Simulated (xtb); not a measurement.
HB2O2 (SMILES O=BB=[OH+]), charge +1, singlet, geometry from GFN2-xTB. Base run: GFN2-xTB in xtb.

Input for xtb:
```
$ xtb mol.xyz --gfn 2 --chrg 1 --uhf 0 --json

# file mol.xyz
5

O     -0.00000000    -0.00000000    -2.10876780
B     -0.00000000    -0.00000000    -0.93082013
B      0.00000000     0.00000000     0.70046662
O      0.00000000     0.00000000     1.89489479
H      0.00000000     0.00000000     2.86275160
```

The base run was repeated with changes; each row names its change, and settings that it needs were set with it.

```json
[
 {"change": "base", "ΔE vs base (kcal/mol)": "0.000", "SCF cycles": "12"},
 {"change": "charge = 2; multiplicity = 2", "ΔE vs base (kcal/mol)": "542.6", "SCF cycles": "14"},
 {"change": "charge = 1; multiplicity = 5", "ΔE vs base (kcal/mol)": "301.3", "SCF cycles": "19"},
 {"change": "charge = 0; multiplicity = 2", "ΔE vs base (kcal/mol)": "-226.0", "SCF cycles": "11"},
 {"change": "charge = 3; multiplicity = 1", "ΔE vs base (kcal/mol)": "1278.3", "SCF cycles": "16"},
 {"change": "charge = 2; multiplicity = 4", "ΔE vs base (kcal/mol)": "711.0", "SCF cycles": "18"},
 {"change": "charge = 1; multiplicity = 3", "ΔE vs base (kcal/mol)": "128.6", "SCF cycles": "14"}
]
```

All states are at the same geometry, so the differences are vertical. In GFN-xTB differences between charges lack an empirical shift and aren't ionisation energies, and spin states lack spin polarisation.
